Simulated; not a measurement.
Harmonic frequencies (cm⁻¹) at PBE0-D4/def2-TZVP from the program: 195, 311, 336, 459, 543, 549, 778, 911, 1148, 1184, 1227, 2722.

Each molecule was computed in one conformer, which needn't be the lowest.

Problem. Which molecule is it?
A. `[GeH3][S][GeH3]`
B. `FC(F)(F)SC(F)(F)F`
C. `FC(F)(F)S`
D. `CSC`

Solution. C.

Wall-clock times of runs on species here: PBE0-D4/def2-TZVP vibrational analysis (4 runs), 49 s to 2.6 min each. They ran on 2 to 4 threads of AMD EPYC 7R13 or Arm Neoverse V1 (where recorded), plus one NVIDIA H100 GPU for one of the runs. Some shared hosts and GPUs; development build.
